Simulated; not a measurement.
`CB(S)CF` + `C[O][Zn][NH2]` → `COB(C)S` + `[NH2][Zn][CH2]F`  (redistribution)

Gas-phase electronic energies from the program, PBE0-D4/def2-TZVP geometries. CCSD(T)/CBS is the MP2 limit (def2-TZVPP, def2-QZVPP) plus CCSD(T) − MP2 in def2-TZVPP, frozen cores. DFT in def2-TZVPP. Scalar relativity is left out up to krypton. Each species was taken in one conformer, which may not be the lowest.

```
             level  ΔE (kJ/mol)  difference from CCSD(T)/CBS
         r2SCAN-D4        -65.1                         -0.5
           PBE0-D4        -66.9                         -2.3
           ωB97X-V        -64.9                         -0.3
           ωB97M-V        -70.4                         -5.8
            B2PLYP        -65.3                         -0.7
               PBE        -66.7                         -2.1
              PBE0        -66.4                         -1.8
     HF/def2-TZVPP        -59.2                          5.4
    MP2/def2-TZVPP        -66.1                         -1.5
SCS-MP2/def2-TZVPP        -63.8                          0.8
   CCSD/def2-TZVPP        -64.1                          0.5
CCSD(T)/def2-TZVPP        -65.5                         -0.9
     HF/def2-QZVPP        -57.1                          7.5
    MP2/def2-QZVPP        -64.8                         -0.2
SCS-MP2/def2-QZVPP        -62.7                          1.9
      HF/CBS(def2)        -56.8                          7.8
       CCSD(T)/CBS        -64.6                            0
```

Largest T1 diagnostic among the species: 0.016.

In def2-TZVPP, CCSD(T) changes the Hartree–Fock value by −6.3 kJ/mol (the triples alone add −1.4 kJ/mol) and MP2 changes it by −6.9 kJ/mol.

CCSD(T)/CBS has its own doubt, a few kJ/mol, so smaller differences from it don't rank the levels.

Wall times of runs on species here (8 to 12 atoms): PBE0-D4/def2-TZVPP single point (4 runs), 0.9 to 3 s each on 2 to 4 threads; wB97X-V/def2-TZVPP single point (4 runs), 2.1 to 9 s each on 2 to 4 threads; PBE0-D4/def2-TZVP relaxation (4 runs), 13 s to 2.4 min each on 2 to 4 threads; CCSD(T)/def2-TZVPP single point (2 runs), 1.7 to 2.7 min each on 4 threads. They ran on various AMD EPYC and Arm Neoverse processors. The hosts were shared, and the program was a development build.
